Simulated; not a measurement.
Results at the PBE0-D4/def2-TZVP geometry: LUMO energy (ωB97M-V/def2-TZVPP) 1.10 eV; size of the dipole moment (PBE/def2-TZVPP) 0.49 D; LUMO energy (PBE0/def2-TZVPP) -0.68 eV.

Which molecule gave them?
A. `B1OCO1`
B. `S=C[SiH2]Br`
C. `CN[CH2][AlH][NH2]`
D. `[SiH3]C1O[SiH2]O1`

D. The others give `CN[CH2][AlH][NH2]`: 1.38, 1.04, -0.19; `S=C[SiH2]Br`: -0.99, 0.25, -3.18; `B1OCO1`: 2.01, 1.10, 0.28.

Wall-clock times of runs on species here: PBE0-D4/def2-TZVP vibrational analysis (2 runs), 21 s to 3 min each. They ran on 2 threads of Arm Neoverse V1. Shared hosts; development build.
